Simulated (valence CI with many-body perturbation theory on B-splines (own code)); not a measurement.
## Lv⁸³⁺ in brief

Method: valence CI with perturbative core correlation (CI+MBPT): five valence electrons over a frozen Dirac-Fock core [Ar] 3d10, a basis of 9 s, 9 p, 8 d, 6 f, 3 g, 1 h functions for each j, with the one-electron correlation potential Σ1 (screened to all orders), the two-electron term Σ2, the three-electron term Σ3, Breit, model QED; selected single and double excitations, second order for the rest, scaled by the run's own slope (own B-spline code, finite nucleus).

The last digits are not significant, and no measured levels were compared; by estimate large intervals hold to a few tenths of a per cent, small ones and those within an open d or f shell to about a per cent. Among the levels kept, up to 750 cm⁻¹ of a level comes from second order outside the variational space, and about a tenth of that is noise between levels of different J, which matters for small intervals. The start configuration was taken from a lighter ion of the sequence.

Levels are named by their leading jj configuration (3d3/2^4 stands for four electrons in 3d with j = 3/2), which in mixed levels can hold well under half, so a name can repeat and another be missing.

Rates and lifetimes use the calculated energies. Strong lines usually hold to 10 to 20 %, long lifetimes can be off by a factor of two.

Task: What is the ground level?

Result: (4s^2 4p1/2^2 4p3/2) J=3/2, composition 50 % 4s²4p³ ²P° + 28 % 4s²4p³ ²D° + 23 % 4s²4p³ ⁴S°, g = 1.322.

Task: Among levels below 1796.8 eV, which E1 lines absorb most strongly from the ground level?

Result: to (4s^2 4p1/2 4p3/2 4d3/2) J=5/2 at 0.8176 nm, f = 1.03; to (4s^2 4p1/2 4p3/2 4d3/2) J=3/2 at 0.8153 nm, f = 1.01; to (4s 4p1/2^2 4p3/2^2) J=3/2 at 0.8741 nm, f = 0.463.

Task: How well does LS coupling describe the low levels?

Result: Among the lowest 20 levels the leading LS term, summed over configurations, holds 55 % on average. For single configurations the figures are 55 % in LS and 98 % in jj coupling. Terms mix most in the J = 5/2 level at 532.2 eV, where the leading one holds 37 %.

Task: What are the static dipole polarisabilities of the lowest levels?

Result: (4s^2 4p1/2^2 4p3/2) J=3/2 0.00242 (tensor 5.2e-05) bohr³, of which the core gives 0.000231.

Task: Name the longest-lived excited levels whose lifetime is computed, and their main decay.

Result: (4s^2 4p1/2 4p3/2 4d5/2) J=9/2 at 1690.5 eV lives 223 ps, mostly by E2 to (4s^2 4p1/2^2 4d5/2) J=5/2; (4s^2 4p1/2 4p3/2^2) J=1/2 at 1187.9 eV lives 101 ps, mostly by M1 to (4s^2 4p1/2^2 4p3/2) J=3/2.

The run behind this needed 63 s on one thread of Arm Neoverse V1. The host was shared with other jobs, which can slow a run.
